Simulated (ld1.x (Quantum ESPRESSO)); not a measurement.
## Pseudopotential generation for copper: PAW, LDA (PZ), fully relativistic.

The input file (ld1.x (Quantum ESPRESSO) 7.5):

```
&input
   title='Cu', zed=29., rel=2, dft='PZ', iswitch=3,
   config='[Ar] 3d10 4s0 4p1', rel_dist='average',
   nld=5, rlderiv=1.55, eminld=-11.0, emaxld=5.0, deld=0.04
 /
 &inputp
   pseudotype=3, lpaw=.true., tm=.true., lloc=-1, rcloc=1.25,
   nlcc=.true.,
   which_augfun='BESSEL', rmatch_augfun=0.90,
   file_pseudopw='Cu.UPF', file_wfcaegen='ae.wfc', file_wfcncgen='nc.wfc', file_beta='beta', file_chi='chi', file_wfcusgen='us.wfc'
 /
6
3S  1  0   2.00   0.00  0.95  1.05  0.0
4S  2  0   0.00   0.00  0.95  1.05  0.0
3P  2  1   6.00   0.00  1.15  1.30  0.0
4P  3  1   1.00   0.00  1.15  1.30  0.0
3D  3  2  10.00   0.00  1.15  1.40  0.0
3D  3  2   0.00   0.60  1.15  1.40  0.0
 &test
   configts(1)='3s2 3p6 3d10 4s0 4p1'
 /
```

Command:

```bash
ld1.x < Cu.in > Cu.out
```

Output (shortened: banner, matrices, multipoles, cross overlaps and the repeated all-electron block are left out):

```
Program LD1 v.7.5
     --------------------------- All-electron run ----------------------------

     Cu
     dirac relativistic calculation

     atomic number is 29.00
     dft =PZ   lsd =0 sic =0 latt =0  beta=0.20 tr2=1.0E-14
     Exchange-correlation= PZ
                           (   1   1   0   0   0   0   0)
     mesh =1199 r(mesh) = 100.25372 a.u. xmin = -7.00 dx = 0.01250
     1 Ry =  13.60569312 eV, c = 137.03599908

     n l j   nl                  e(Ry)          e(Ha)          e(eV)
     Spin orbit split results
     1 0 0.5 1S 1( 2.00)      -649.2299      -324.6149     -8833.2225
     2 0 0.5 2S 1( 2.00)       -78.0548       -39.0274     -1061.9899
     2 1 0.5 2P 1( 2.00)       -68.4848       -34.2424      -931.7827
     2 1 1.5 2P 1( 4.00)       -66.9816       -33.4908      -911.3315
     3 0 0.5 3S 1( 2.00)        -8.5417        -4.2709      -116.2163
     3 1 0.5 3P 1( 2.00)        -5.5760        -2.7880       -75.8651
     3 1 1.5 3P 1( 4.00)        -5.3856        -2.6928       -73.2751
     3 2 1.5 3D 1( 4.00)        -0.5562        -0.2781        -7.5677
     3 2 2.5 3D 1( 6.00)        -0.5361        -0.2681        -7.2945
     4 0 0.5 4S 1( 0.00)        -0.4644        -0.2322        -6.3180
     4 1 0.5 4P 1( 0.33)        -0.1390        -0.0695        -1.8915
     4 1 1.5 4P 1( 0.67)        -0.1351        -0.0675        -1.8380
     Averaged results
     1 0     1S 1( 2.00)      -649.2299      -324.6149     -8833.2225
     2 0     2S 1( 2.00)       -78.0548       -39.0274     -1061.9899
     2 1     2P 1( 6.00)       -67.4827       -33.7413      -918.1486
     3 0     3S 1( 2.00)        -8.5417        -4.2709      -116.2163
     3 1     3P 1( 6.00)        -5.4491        -2.7245       -74.1384
     3 2     3D 1(10.00)        -0.5442        -0.2721        -7.4038
     4 0     4S 1( 0.00)        -0.4644        -0.2322        -6.3180
     4 1     4P 1( 1.00)        -0.1364        -0.0682        -1.8558

     final scf error:  4.1E-15 reached in  23 iterations

     Etot =   -3304.310415 Ry,   -1652.155208 Ha,  -44957.433494 eV

     Ekin =    3360.192064 Ry,    1680.096032 Ha,   45717.742061 eV
     Encl =   -7966.285183 Ry,   -3983.142592 Ha, -108386.831532 eV
     Eh   =    1431.562971 Ry,     715.781485 Ha,   19477.406464 eV
     Exc  =    -129.780267 Ry,     -64.890134 Ha,   -1765.750487 eV

     normalization and overlap integrals

     s(1S/1S) =  1.000000  <r> =   0.0522  <r2> =    0.0037  r(max) =   0.0341
     s(2S/2S) =  1.000000  <r> =   0.2354  <r2> =    0.0655  r(max) =   0.1960
     s(2P/2P) =  1.000000  <r> =   0.2043  <r2> =    0.0513  r(max) =   0.1565
     s(2P/2P) =  1.000000  <r> =   0.2077  <r2> =    0.0529  r(max) =   0.1585
     s(3S/3S) =  1.000000  <r> =   0.7136  <r2> =    0.5896  r(max) =   0.6112
     s(3P/3P) =  1.000000  <r> =   0.7433  <r2> =    0.6549  r(max) =   0.6112
     s(3P/3P) =  1.000000  <r> =   0.7543  <r2> =    0.6746  r(max) =   0.6189
     s(3D/3D) =  1.000000  <r> =   1.0232  <r2> =    1.4716  r(max) =   0.5961
     s(3D/3D) =  1.000000  <r> =   1.0346  <r2> =    1.5089  r(max) =   0.6036
     s(4S/4S) =  1.000000  <r> =   2.7856  <r2> =    9.1185  r(max) =   2.1874
     s(4P/4P) =  1.000000  <r> =   4.3332  <r2> =   22.7655  r(max) =   3.1826
     s(4P/4P) =  1.000000  <r> =   4.4038  <r2> =   23.4922  r(max) =   3.2632

     ------------------------ End of All-electron run ------------------------

     --------------------- Generating PAW atomic setup --------------------

      Generating local potential from pseudized AE potential:
      Matching radius rcloc =   1.2500

      Local pseudo, rcloc= 1.262 Estimated cut-off energy=    15.55 Ry

      Computing core charge for nlcc:

       r > 0.33 : true rho core
       r < 0.33 : rho core = a sin(br)/r    a=  75.46  b=   7.97

      Integrated core pseudo-charge :   4.28

     Fully relativistic calculation: |psi|^2

     Wfc 3S LC norm =  0.99954499 SC norm =  0.00045458 missing  0.00000043
     Speed at rcutus      1.193 a.u.,  v/c =  0.008707,  (v/c)^2 = -0.00007581

     Wfc 4S LC norm =  0.99996579 SC norm =  0.00003035 missing  0.00000385
     Speed at rcutus      0.404 a.u.,  v/c =  0.002945,  (v/c)^2 =  0.00000868

     Wfc 3P LC norm =  0.99959194 SC norm =  0.00040775 missing  0.00000030
     Speed at rcutus      0.687 a.u.,  v/c =  0.005014,  (v/c)^2 = -0.00002514

     Wfc 3P LC norm =  0.99960144 SC norm =  0.00039734 missing  0.00000122
     Speed at rcutus      0.674 a.u.,  v/c =  0.004917,  (v/c)^2 = -0.00002418

     Wfc 4P LC norm =  0.99998640 SC norm =  0.00001162 missing  0.00000198
     Speed at rcutus      0.299 a.u.,  v/c =  0.002183,  (v/c)^2 =  0.00000477

     Wfc 4P LC norm =  0.99998685 SC norm =  0.00000891 missing  0.00000424
     Speed at rcutus      0.279 a.u.,  v/c =  0.002040,  (v/c)^2 =  0.00000416

     Wfc 3D LC norm =  0.99974940 SC norm =  0.00025054 missing  0.00000005
     Speed at rcutus      0.908 a.u.,  v/c =  0.006624,  (v/c)^2 =  0.00004388

     Wfc 3D LC norm =  0.99975270 SC norm =  0.00023990 missing  0.00000740
     Speed at rcutus      0.916 a.u.,  v/c =  0.006683,  (v/c)^2 =  0.00004466
      Wfc-us  3S rcutus= 1.059  Estimated cut-off energy=    46.85 Ry
      Wfc-us  4S rcutus= 1.059  Estimated cut-off energy=    91.59 Ry
      Wfc-us  3P rcutus= 1.294  Estimated cut-off energy=    50.62 Ry
      Wfc-us  3P rcutus= 1.294  Estimated cut-off energy=    50.50 Ry
      Wfc-us  4P rcutus= 1.294  Estimated cut-off energy=    95.32 Ry
      Wfc-us  4P rcutus= 1.294  Estimated cut-off energy=    94.87 Ry
      Wfc-us  3D rcutus= 1.395  Estimated cut-off energy=    59.57 Ry
      Wfc-us  3D rcutus= 1.395  Estimated cut-off energy=    59.53 Ry
      Wfc-us  3D rcutus= 1.395  Estimated cut-off energy=    80.30 Ry
      Wfc-us  3D rcutus= 1.395  Estimated cut-off energy=    79.10 Ry

     Required augmentation: BESSEL   radius:    0.900000
     Suggested rho cutoff for augmentation: 122.44 Ry

     Estimated PAW energy = -481.139926 Ryd

     ------------------- End of pseudopotential generation -------------------

     Computing logarithmic derivative in   1.55111
     Computing logarithmic derivative in   1.55111
     Computing the partial wave expansion
     R is outside the sphere for l=    0 j= 0.50
     R is outside the sphere for l=    0 j= 0.50
     R is outside the sphere for l=    1 j= 0.50
     R is outside the sphere for l=    1 j= 0.50
     R is outside the sphere for l=    1 j= 1.50
     R is outside the sphere for l=    1 j= 1.50
     R is outside the sphere for l=    2 j= 1.50
     R is outside the sphere for l=    2 j= 1.50
     R is outside the sphere for l=    2 j= 2.50
     R is outside the sphere for l=    2 j= 2.50

     ---------------------- Testing the pseudopotential ----------------------

     Cu
     dirac relativistic calculation

     atomic number is 29.00   valence charge is 19.00
     dft = SLA  PZ   NOGX NOGC   lsd =0 sic =0 latt =0  beta=0.20 tr2=1.0E-14
     mesh =1199 r(mesh) = 100.25372 xmin = -7.00 dx = 0.01250

     n l  j  nl             e AE (Ry)       e PS (Ry)    De AE-PS (Ry)
     1 0 0.5 3S   1( 2.00)       -8.54174       -8.54174        0.00000
     2 1 0.5 3P   1( 2.00)       -5.57598       -5.57599        0.00001
     2 1 1.5 3P   1( 4.00)       -5.38562       -5.38563        0.00001
     3 2 1.5 3D   1( 4.00)       -0.55621       -0.55622        0.00001
     3 2 2.5 3D   1( 6.00)       -0.53614       -0.53615        0.00001
     2 0 0.5 4S   1( 0.00)       -0.46437       -0.46437       -0.00000
     3 1 0.5 4P   1( 0.33)       -0.13903       -0.13902       -0.00001
     3 1 1.5 4P   1( 0.67)       -0.13509       -0.13509        0.00000

     eps = 1.8E-16  iter =  6

     Etot =   -3304.310415 Ry,   -1652.155208 Ha,  -44957.433494 eV
     Etotps =  -481.139919 Ry,    -240.569959 Ha,   -6546.242083 eV

     Ekin =     440.522180 Ry,     220.261090 Ha,    5993.609597 eV
     Encl =   -1142.212864 Ry,    -571.106432 Ha,  -15540.597705 eV
     Ehrt =     350.331132 Ry,     175.165566 Ha,    4766.497869 eV
     Ecxc =    -129.780367 Ry,     -64.890183 Ha,   -1765.751845 eV
     (Ecc =     -17.154604 Ry,      -8.577302 Ha,    -233.400279 eV)

     ---------------------- End of pseudopotential test ----------------------
```

Generation and configuration tests took about 1.8 s on one core of a shared server CPU.

Transferability test of the new file with ld1.x, input:

```
&input
   title='Cu', zed=29., rel=2, dft='PZ', iswitch=2,
   config='[Ar] 3d10 4s0 4p1', rel_dist='average'
 /
 &test
   file_pseudo='Cu.UPF', nconf=8,
   configts(1)='3s2 3p6 3d10 4s0 4p1',
   configts(2)='3s2 3p6 3d10 4s1 4p0',
   configts(3)='3s2 3p6 3d10 4s0 4p0',
   configts(4)='3s2 3p6 3d9 4s0 4p0',
   configts(5)='3s2 3p6 3d8 4s0 4p0',
   configts(6)='3s2 3p6 3d9 4s1 4p0',
   configts(7)='3s2 3p6 3d7 4s0 4p0',
   configts(8)='3s2 3p6 3d10 4s0.5 4p0'
 /
```

```bash
ld1.x < Cu.test.in > Cu.test.out
```

Pseudopotential blocks of its output, shortened (energy terms left out; the distinct warnings before each block abridged to one line each):

```
     ---------------------- Testing the pseudopotential ----------------------

     n l  j  nl             e AE (Ry)       e PS (Ry)    De AE-PS (Ry)
     1 0 0.5 3S   1( 2.00)       -8.54174       -8.54174        0.00000
     2 1 0.5 3P   1( 2.00)       -5.57598       -5.57599        0.00001
     2 1 1.5 3P   1( 4.00)       -5.38562       -5.38563        0.00001
     3 2 1.5 3D   1( 4.00)       -0.55621       -0.55622        0.00001
     3 2 2.5 3D   1( 6.00)       -0.53614       -0.53615        0.00001
     2 0 0.5 4S   1( 0.00)       -0.46437       -0.46437       -0.00000
     3 1 0.5 4P   1( 0.33)       -0.13903       -0.13902       -0.00001
     3 1 1.5 4P   1( 0.67)       -0.13509       -0.13509        0.00000

     eps = 1.8E-16  iter =  6

     Etot =   -3304.310415 Ry,   -1652.155208 Ha,  -44957.433495 eV
     Etotps =  -481.139919 Ry,    -240.569959 Ha,   -6546.242083 eV

     ---------------------- End of pseudopotential test ----------------------

          ---------------------- Testing the pseudopotential ----------------------

     n l  j  nl             e AE (Ry)       e PS (Ry)    De AE-PS (Ry)
     1 0 0.5 3S   1( 2.00)       -8.38773       -8.38772       -0.00001
     2 1 0.5 3P   1( 2.00)       -5.42117       -5.42119        0.00002
     2 1 1.5 3P   1( 4.00)       -5.23047       -5.23049        0.00002
     3 2 1.5 3D   1( 4.00)       -0.40346       -0.40344       -0.00003
     3 2 2.5 3D   1( 6.00)       -0.38352       -0.38350       -0.00002
     2 0 0.5 4S   1( 1.00)       -0.35758       -0.35756       -0.00002
     3 1 0.5 4P   1( 0.00)       -0.05980       -0.05981        0.00001
     3 1 1.5 4P   1( 0.00)       -0.05677       -0.05678        0.00001

     eps = 1.4E-15  iter = 12

     Etot =   -3304.623283 Ry,   -1652.311641 Ha,  -44961.690272 eV
     Etotps =  -481.452769 Ry,    -240.726384 Ha,   -6550.498624 eV
     dEtot_ae =      -0.312867 Ry
     dEtot_ps =      -0.312850 Ry,   Delta E=      -0.000017 Ry

     ---------------------- End of pseudopotential test ----------------------

          ---------------------- Testing the pseudopotential ----------------------

     n l  j  nl             e AE (Ry)       e PS (Ry)    De AE-PS (Ry)
     1 0 0.5 3S   1( 2.00)       -9.02598       -9.02597       -0.00001
     2 1 0.5 3P   1( 2.00)       -6.06118       -6.06122        0.00003
     2 1 1.5 3P   1( 4.00)       -5.87112       -5.87117        0.00005
     3 2 1.5 3D   1( 4.00)       -1.04161       -1.04155       -0.00005
     3 2 2.5 3D   1( 6.00)       -1.02144       -1.02140       -0.00004
     2 0 0.5 4S   1( 0.00)       -0.89357       -0.89359        0.00002
     3 1 0.5 4P   1( 0.00)       -0.49244       -0.49249        0.00005
     3 1 1.5 4P   1( 0.00)       -0.48508       -0.48514        0.00005

     eps = 1.2E-15  iter = 10

     Etot =   -3304.003321 Ry,   -1652.001661 Ha,  -44953.255270 eV
     Etotps =  -480.832810 Ry,    -240.416405 Ha,   -6542.063653 eV
     dEtot_ae =       0.307094 Ry
     dEtot_ps =       0.307109 Ry,   Delta E=      -0.000015 Ry

     ---------------------- End of pseudopotential test ----------------------

          ---------------------- Testing the pseudopotential ----------------------

     n l  j  nl             e AE (Ry)       e PS (Ry)    De AE-PS (Ry)
     1 0 0.5 3S   1( 2.00)      -10.27204      -10.27218        0.00014
     2 1 0.5 3P   1( 2.00)       -7.29890       -7.29898        0.00008
     2 1 1.5 3P   1( 4.00)       -7.10665       -7.10672        0.00006
     3 2 1.5 3D   1( 3.60)       -2.21678       -2.21708        0.00030
     3 2 2.5 3D   1( 5.40)       -2.19461       -2.19492        0.00031
     2 0 0.5 4S   1( 0.00)       -1.65724       -1.65700       -0.00025
     3 1 0.5 4P   1( 0.00)       -1.13990       -1.13987       -0.00003
     3 1 1.5 4P   1( 0.00)       -1.12652       -1.12650       -0.00001

     eps = 2.0E-15  iter = 11

     Etot =   -3302.409304 Ry,   -1651.204652 Ha,  -44931.567563 eV
     Etotps =  -479.238735 Ry,    -239.619367 Ha,   -6520.375156 eV
     dEtot_ae =       1.901111 Ry
     dEtot_ps =       1.901184 Ry,   Delta E=      -0.000073 Ry

     ---------------------- End of pseudopotential test ----------------------

          Warning: n=3, l=2 expected 0 nodes, found 1
     ---------------------- Testing the pseudopotential ----------------------

     n l  j  nl             e AE (Ry)       e PS (Ry)    De AE-PS (Ry)
     1 0 0.5 3S   1( 2.00)      -11.76860      -11.77003        0.00143
     2 1 0.5 3P   1( 2.00)       -8.78270       -8.78413        0.00143
     2 1 1.5 3P   1( 4.00)       -8.58660       -8.58792        0.00132
     3 2 1.5 3D   1( 3.20)       -3.63377       -3.63595        0.00218
     3 2 2.5 3D   1( 4.80)       -3.60946       -3.61163        0.00217
     2 0 0.5 4S   1( 0.00)       -2.54463       -2.54209       -0.00254
     3 1 0.5 4P   1( 0.00)       -1.92530       -1.92605        0.00074
     3 1 1.5 4P   1( 0.00)       -1.90541       -1.90614        0.00072

     eps = 6.7E-16  iter = 12

     Etot =   -3299.516133 Ry,   -1649.758066 Ha,  -44892.203957 eV
     Etotps =  -476.344515 Ry,    -238.172257 Ha,   -6480.997290 eV
     dEtot_ae =       4.794283 Ry
     dEtot_ps =       4.795404 Ry,   Delta E=      -0.001121 Ry

     ---------------------- End of pseudopotential test ----------------------

          ---------------------- Testing the pseudopotential ----------------------

     n l  j  nl             e AE (Ry)       e PS (Ry)    De AE-PS (Ry)
     1 0 0.5 3S   1( 2.00)       -9.47047       -9.47101        0.00055
     2 1 0.5 3P   1( 2.00)       -6.49690       -6.49734        0.00043
     2 1 1.5 3P   1( 4.00)       -6.30433       -6.30472        0.00039
     3 2 1.5 3D   1( 3.60)       -1.42453       -1.42525        0.00072
     3 2 2.5 3D   1( 5.40)       -1.40264       -1.40336        0.00072
     2 0 0.5 4S   1( 1.00)       -1.02407       -1.02396       -0.00011
     3 1 0.5 4P   1( 0.00)       -0.58695       -0.58687       -0.00009
     3 1 1.5 4P   1( 0.00)       -0.57807       -0.57801       -0.00007

     eps = 1.0E-14  iter = 13

     Etot =   -3303.748453 Ry,   -1651.874226 Ha,  -44949.787602 eV
     Etotps =  -480.577724 Ry,    -240.288862 Ha,   -6538.593038 eV
     dEtot_ae =       0.561963 Ry
     dEtot_ps =       0.562194 Ry,   Delta E=      -0.000232 Ry

     ---------------------- End of pseudopotential test ----------------------

          ---------------------- Testing the pseudopotential ----------------------

     n l  j  nl             e AE (Ry)       e PS (Ry)    De AE-PS (Ry)
     1 0 0.5 3S   1( 2.00)      -13.46326      -13.46806        0.00479
     2 1 0.5 3P   1( 2.00)      -10.46188      -10.46745        0.00557  !
     2 1 1.5 3P   1( 4.00)      -10.26042      -10.26571        0.00529  !
     3 2 1.5 3D   1( 2.80)       -5.25208       -5.25931        0.00723  !
     3 2 2.5 3D   1( 4.20)       -5.22552       -5.23270        0.00718  !
     2 0 0.5 4S   1( 0.00)       -3.53676       -3.52318       -0.01359  !
     3 1 0.5 4P   1( 0.00)       -2.82693       -2.83266        0.00574  !
     3 1 1.5 4P   1( 0.00)       -2.80024       -2.80577        0.00553  !

     eps = 4.6E-16  iter = 13

     Etot =   -3295.104030 Ry,   -1647.552015 Ha,  -44832.174245 eV
     Etotps =  -471.928057 Ry,    -235.964029 Ha,   -6420.908324 eV
     dEtot_ae =       9.206385 Ry
     dEtot_ps =       9.211861 Ry,   Delta E=      -0.005476 Ry

     ---------------------- End of pseudopotential test ----------------------

          ---------------------- Testing the pseudopotential ----------------------

     n l  j  nl             e AE (Ry)       e PS (Ry)    De AE-PS (Ry)
     1 0 0.5 3S   1( 2.00)       -8.69143       -8.69141       -0.00001
     2 1 0.5 3P   1( 2.00)       -5.72571       -5.72574        0.00002
     2 1 1.5 3P   1( 4.00)       -5.53531       -5.53534        0.00003
     3 2 1.5 3D   1( 4.00)       -0.70774       -0.70769       -0.00004
     3 2 2.5 3D   1( 6.00)       -0.68770       -0.68766       -0.00004
     2 0 0.5 4S   1( 0.50)       -0.61711       -0.61710       -0.00001
     3 1 0.5 4P   1( 0.00)       -0.26464       -0.26466        0.00002
     3 1 1.5 4P   1( 0.00)       -0.25945       -0.25948        0.00002

     eps = 1.8E-15  iter =  8

     Etot =   -3304.380542 Ry,   -1652.190271 Ha,  -44958.387613 eV
     Etotps =  -481.210034 Ry,    -240.605017 Ha,   -6547.196056 eV
     dEtot_ae =      -0.070126 Ry
     dEtot_ps =      -0.070116 Ry,   Delta E=      -0.000011 Ry

     ---------------------- End of pseudopotential test ----------------------
```
